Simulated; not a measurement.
`C[CH2][Ga]([F])[SH]` and `C[CH2][In]([F])[SH]` differ in one element.

PBE0-D4/def2-TZVP geometries, multiplicity 1. Each molecule was computed in one conformer, which needn't be the lowest.

Elements past krypton have def2 core potentials. Scalar relativity is left out up to krypton.

```tsv
property	`C[CH2][Ga]([F])[SH]`
LUMO energy (PBE0/def2-TZVPP) / eV	-0.70
LUMO energy (PBE/def2-TZVPP) / eV	-1.48
HOMO–LUMO gap (B3LYP/def2-TZVPP) / eV	6.59
HOMO energy (PBE0/def2-TZVPP) / eV	-7.82
HOMO–LUMO gap (ωB97M-V/def2-TZVPP) / eV	11.01
HOMO energy (B3LYP/def2-TZVPP) / eV	-7.56
```

(1) Give the same properties after the change, and the shifts. (An estimate is asked.)

Answers

(1) The program gave:
| property | `C[CH2][In]([F])[SH]` | shift |
| --- | --- | --- |
| LUMO energy (PBE0/def2-TZVPP) / eV | -1.23 | -0.53 |
| LUMO energy (PBE/def2-TZVPP) / eV | -2.09 | -0.61 |
| HOMO–LUMO gap (B3LYP/def2-TZVPP) / eV | 5.84 | -0.75 |
| HOMO energy (PBE0/def2-TZVPP) / eV | -7.64 | 0.18 |
| HOMO–LUMO gap (ωB97M-V/def2-TZVPP) / eV | 10.20 | -0.81 |
| HOMO energy (B3LYP/def2-TZVPP) / eV | -7.38 | 0.18 |

With PBE0 the HOMO rises by 0.18 eV and the LUMO falls by 0.53 eV, so the gap narrows by about 0.71 eV. PBE moves the HOMO by 0.18 eV and ωB97M-V by 0.18 eV.

B3LYP here is the variant with VWN-RPA as its local correlation; programs differ in this.

Positive LUMOs are unbound, so they and the gaps depend on the basis.

Wall times of runs on species here (11 atoms): PBE0-D4/def2-TZVPP single point (2 runs), 5.5 to 7 s each; B97M-V/def2-TZVPP single point (2 runs), 15 to 19 s each; PBE0-D4/def2-TZVP relaxation (2 runs), 37 s to 4.1 min each; PBE0-D4/def2-TZVP vibrational analysis (2 runs), 3.8 to 6.2 min each. They ran on 4 threads of Arm Neoverse V1 (where recorded). Some hosts were shared with other jobs. The program was a development build.
